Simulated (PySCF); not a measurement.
A TDDFT job was run through a driver script with this input:

```
{"job": {"kind": "uv", "xc": "B3LYP", "basis": "def2-SVPD", "nstates": 8, "ntriplets": 3}, "charge": 0, "multiplicity": 1}
C     -2.105984     0.665176     0.278313
S     -1.224925    -0.786507    -0.367070
O     -1.591572    -1.931565     0.418464
O     -1.413069    -0.840210    -1.789628
C      0.479593    -0.392756    -0.027960
C      1.262573     0.454370    -0.843756
C      2.516523     0.613958    -0.350937
S      2.754616    -0.269665     1.107591
C      1.146069    -0.859221     1.058149
H     -3.164648     0.510493     0.111164
H     -1.894090     0.740907     1.336850
H     -1.759990     1.538555    -0.258939
H      0.894726     0.892723    -1.752380
H      3.322489     1.194498    -0.753137
H      0.773274    -1.522766     1.811365
```

The program printed, after the SCF cycles:

```
converged SCF energy = -1140.4452579085

Static polarisability (au): isotropic 101.194, principal 77.320 97.117 129.145

Singlet excitations
state   eV       nm        f      main configurations
  1   5.5897    221.8   0.04811   H->L 0.77, H-1->L 0.12
  2   5.7475    215.7   0.04560   H-1->L 0.57, H-2->L 0.23, H->L 0.11
  3   5.9466    208.5   0.03342   H-2->L 0.73, H-1->L 0.12
  4   6.1271    202.4   0.00314   H->L+1 0.72, H->L+2 0.25
  5   6.1901    200.3   0.00552   H-3->L 0.96
  6   6.3966    193.8   0.00099   H-1->L+1 0.73, H-1->L+2 0.21
  7   6.6851    185.5   0.03107   H->L+3 0.46, H-4->L 0.23, H->L+2 0.20
  8   6.6977    185.1   0.00224   H-4->L 0.74, H->L+3 0.17

Triplet excitations (Tamm-Dancoff, eV): 3.8473 4.6007 5.3696
```

Computed with PySCF 2.14.0, density-fitted response routines, TDDFT B3LYP/def2-SVPD, vertical, gas phase, core orbitals frozen in the response. Isolated species at its GFN2-xTB geometry (one conformer only).

**Question.** Give the energy of state 7 in hartree, cm⁻¹ and kJ/mol.

**Answer.** 0.24567 hartree, 53919 cm⁻¹, 645.0 kJ/mol.

**Question.** How much of the mean polarisability do the listed states account for?

**Answer.** The sum over states Σ f/ΔE² (ΔE in hartree) gives 3.60 au, 4% of the total; the rest comes from higher roots of the same response equations.

**Question.** What transition dipole goes with state 1?

**Answer.** |μ|² = 3f / (2ΔE) = 3 × 0.0481 / (2 × 0.2054) = 0.351 au, so |μ| = 1.51 D.

**Question.** How many basis functions and electrons does this run hold?

**Answer.** 248 basis functions for 84 electrons in 42 doubly occupied orbitals.

**Question.** What is the polarisability anisotropy, √(½[(α1 − α2)² + (α2 − α3)² + (α3 − α1)²])?

**Answer.** 45.30 au.

**Question.** Which species is it?

**Answer.** `CS(=O)(=O)c1ccsc1` (C5H6O2S2), point group C1.

H and L stand for HOMO and LUMO.

Shape of the structure used: `[CH3:1][S:2](=[O:3])(=[O:4])[c:5]1[cH:6][cH:7][s:8][cH:9]1`: C1–S2–C5–C6 -81°.

Time and hardware: the TDDFT B3LYP/def2-SVPD run behind this (15 atoms in its input) took 92 s of wall time on one thread (processor not recorded).
